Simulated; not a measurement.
ZnCCl4O3³⁻ (relaxed from a model of [ZnCl4(CO3)]4-, whose bonding it doesn't keep). The state is a doublet with charge -3. Geometry PBE0-D4/def2-SVPD, loosely relaxed; atoms count from 1.

Cartesian coordinates in Å:
```
Zn -0.182 -0.808 1.243
Cl -2.987 -13.332 -20.111
Cl 5.373 23.183 4.943
O -0.217 -2.711 2.205
C -0.534 -2.134 3.287
O -0.716 -2.819 4.343
O -0.669 -0.875 3.318
Cl -1.945 -0.442 -0.068
Cl 1.878 -0.062 0.839
```

A multiply charged anion in the gas phase is held together partly by the finite basis. The highest occupied level of the relaxed charge -3 doublet lies above zero (up to 1.14 eV). The electron is either unbound and held by the finite basis, or the level is raised by self-interaction error. The geometry of the relaxed charge -3 doublet is only loosely relaxed. In the doublet geometry the species has come apart into loosely held pieces.

(1) Estimate the Mulliken populations from the PBE0/def2-SVP orbitals of the program.

(2) Where does the spin sit?

(3) And the Mayer bond orders between heavy atoms (over 0.3)?

Results:

(1) 
| atom | charge (e) | spin (α − β) | d electrons |
| --- | --- | --- | --- |
| Zn1 | 0.69 | -0.01 | 9.97 |
| Cl2 | -0.86 | 0.14 | – |
| Cl3 | -0.86 | 0.14 | – |
| O4 | -0.43 | 0.16 | – |
| C5 | 0.30 | -0.08 | – |
| O6 | -0.30 | 0.48 | – |
| O7 | -0.43 | 0.16 | – |
| Cl8 | -0.55 | 0.00 | – |
| Cl9 | -0.55 | 0.00 | – |
Mulliken values depend strongly on the basis.

(2) Summed by element: Zn -0.01, Cl 0.29, O 0.79, C -0.08, of 1 unpaired in all. Largest on single atoms: O6 0.48, O4 0.16, O7 0.16.

(3) Zn1–O4 0.34 (2.13 Å); Zn1–O7 0.34 (2.13 Å); Zn1–Cl8 0.71 (2.23 Å); Zn1–Cl9 0.71 (2.23 Å); O4–C5 1.45 (1.27 Å); C5–O6 1.55 (1.27 Å); C5–O7 1.45 (1.27 Å).
